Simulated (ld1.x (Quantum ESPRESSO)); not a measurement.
LDA (PZ) PAW dataset for Os (Z = 76), scalar-relativistic all-electron reference.

```
Element                 : osmium
Generator               : ld1.x (Quantum ESPRESSO) 7.5
Type                    : PAW
Functional              : LDA (PZ)
Relativity              : scalar-relativistic
Frozen core             : [Xe]
Valence charge          : 22
Reference configuration : 4f14 5d6 6s2 6p0
Partial waves           : 6s (bound): rcut 1.90, rcutus 2.55 bohr; 6s channel at 0.05 Ry: rcut 1.90, rcutus 2.55 bohr; 6p (bound, empty): rcut 2.60, rcutus 3.25 bohr; 6p channel at 0.85 Ry: rcut 2.60, rcutus 3.25 bohr; 5d (bound): rcut 2.25, rcutus 2.40 bohr; 5d channel at 3.45 Ry: rcut 2.25, rcutus 2.40 bohr; 4f (bound): rcut 0.85, rcutus 0.95 bohr; 4f channel at -3.2 Ry: rcut 0.85, rcutus 0.95 bohr
Local potential         : all-electron potential smoothed inside 0.75 bohr (lloc = -2)
Core correction         : Bessel-smoothed model core, default radius (core density twice the valence density)
Augmentation charge     : BESSEL, radius 0.85 bohr
```

All-electron outer shells of the reference configuration (LDA (PZ), scalar-relativistic, ld1.x):

| shell | level (eV) | outermost node (bohr) | outermost maximum (bohr) |
| --- | --- | --- | --- |
| 5s | -91.84 | 0.51 | 0.91 |
| 4f | -52.30 | – | 0.40 |
| 5p | -51.05 | 0.55 | 1.03 |
| 5d | -6.46 | 0.60 | 1.36 |
| 6s | -6.39 | 1.20 | 2.48 |
| 6p | -1.40 | 1.43 | 3.51 |

Q: Does the generator finish with these settings?

A: Yes, a potential is produced and its reference levels are reproduced.

Q: What does a ghost test show?

A: Ghost state, extra bound levels that the all-electron valence spectrum of the same l lacks: p at -4763.8 eV (s not tested). A true bound ghost makes a file unfit for plane-wave use.

Q: Is the overlap operator S = 1 + Σ q|β⟩⟨β| positive definite (Bessel basis up to 400 Ry)?

A: No: its lowest eigenvalue is -0.222, in the s channel, so the generalised eigenproblem breaks down once the basis is large enough.

Its largest configuration-test error is -1613 meV (4f14 5d6 6s0 6p0), which is poor. 2 of 9 tests not solved or not reliable. Not counted: 4f14 5d7 6s0 6p0 (solver errors, printed error -6378 eV); 4f14 5d4 6s0 6p0 (solver errors, printed error -5650 eV).

Its overlap operator is not positive definite in a basis up to 400 Ry (lowest eigenvalue s -0.22), so the file is unfit for use: the generalised eigenproblem breaks down once the basis is large enough, and its test numbers describe a broken file.

Timing: the calculation behind this took 3.4 s of wall time on one thread (processor not recorded).
